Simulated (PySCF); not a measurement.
## CH9FGeOSi2

CH9FGeOSi2 is a small molecule, neutral, singlet. The structure, one conformer, was relaxed in the gas phase by PBE0-D3(BJ)/def2-SVP. No frequency run checks that it is a minimum.

SMILES: C[Si](F)([GeH3])O[SiH3]

```
atom   x (Å)   y (Å)   z (Å)
 Si1   0.131  -0.454   0.587
  O2  -1.149  -0.130  -0.403
 Si3  -2.265   0.981  -0.931
  C4   0.670  -2.206   0.312
 Ge5   1.824   1.186   0.275
  F6  -0.388  -0.303   2.127
  H7  -1.571   2.081  -1.668
  H8  -3.212   0.289  -1.849
  H9  -3.012   1.561   0.223
 H10   1.468  -2.490   1.014
 H11   1.049  -2.330  -0.714
 H12  -0.180  -2.891   0.451
 H13   2.365   1.140  -1.168
 H14   1.255   2.595   0.527
 H15   3.007   0.960   1.235
```

Shieldings: GIAO PBE0/pcSseg-1. Shifts are against computed references at the same level: C TMS (σ 184.4 ppm), H TMS (σ 31.27 ppm), Si TMS (σ 352.0 ppm). Core levels by delta-SCF with SCAN, pcX-2 on the ionised atom and pcseg-1 elsewhere, spin-free X2C (2p3/2 is the spin-free 2p value less a third of a first-order spin-orbit splitting); from the vacuum level, for chosen atoms.

Problem. Give the NMR and core-level values of the distinct atoms.

Solution. 
```json
{"atoms": "Si1", "bonded to": "1 C + 1 F + 1 Ge + 1 O", "σ (ppm)": "334.2", "δ (ppm)": "17.8", "core level (eV)": "2p3/2 107.84"}
{"atoms": "O2", "bonded to": "2 Si", "σ (ppm)": "269.6", "δ (ppm)": "-", "core level (eV)": "1s 537.97"}
{"atoms": "Si3", "bonded to": "1 O + 3 H", "σ (ppm)": "390.1", "δ (ppm)": "-38.1", "core level (eV)": "2p3/2 107.68"}
{"atoms": "C4", "bonded to": "1 Si + 3 H", "σ (ppm)": "179.8", "δ (ppm)": "4.6", "core level (eV)": "1s 290.46"}
{"atoms": "Ge5", "bonded to": "1 Si + 3 H", "σ (ppm)": "1701.8", "δ (ppm)": "-", "core level (eV)": "-"}
{"atoms": "F6", "bonded to": "1 Si", "σ (ppm)": "311.0", "δ (ppm)": "-", "core level (eV)": "1s 691.91"}
{"atoms": "H7 H8 H9", "bonded to": "1 Si", "σ (ppm)": "26.21", "δ (ppm)": "5.05", "core level (eV)": "-"}
{"atoms": "H10 H11 H12", "bonded to": "1 C", "σ (ppm)": "30.83", "δ (ppm)": "0.43", "core level (eV)": "-"}
{"atoms": "H13 H14 H15", "bonded to": "1 Ge", "σ (ppm)": "27.89", "δ (ppm)": "3.38", "core level (eV)": "-"}
```

Values are those of this one static structure, with the three H of a rotating XH3 group averaged; atoms that internal rotation interchanges would show their mean in an NMR spectrum.

Problem. By CAM-B3LYP/def2-SVPD (TDDFT singlets, Tamm-Dancoff triplets, ionisation by delta-SCF), where does absorption start, and what does vertical ionisation take?

Solution. The lowest singlet lies at 6.94 eV (f 0.032), the strongest of the first 6 at 8.18 eV (f 0.246), the lowest triplet at 6.34 eV; vertical ionisation takes 9.89 eV.

Shieldings and excitations lack spin-orbit coupling, which matters at and next to atoms heavier than Zn.

Time and hardware: 3 timed runs behind this (inputs of 15 atoms) took 19 to 55 s of wall time each, on one thread of AMD EPYC 9R45. For example: PBE0/pcSseg-1 NMR shielding, 19 s; TDDFT CAM-B3LYP/def2-SVPD, 55 s. Each time covers all that its run computed. The hosts were shared with other jobs.
